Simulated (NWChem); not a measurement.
```
             SMILES   formula  geometry optimised at
-  ----------------  --------  ---------------------
A          SB(Cl)Cl    BHSCl2          PBE0/def2-SVP
B   O[SiH](O)[GeH3]  GeSiH6O2    PBE-D3(BJ)/def2-SVP
C  [F][Al]([Cl])[F]    AlClF2          PBE0/def2-SVP
D      NC=C=C[SiH3]   C3H7NSi          PBE0/def2-SVP
```

### Question
Rank by dipole moment, lowest first, as NWChem gives it at RPBE/6-31G*. Flexible species stand in one conformer each, which need not be the lowest.

### Answer
C (0.05 D), A (1.32 D), D (2.39 D), B (3.00 D)
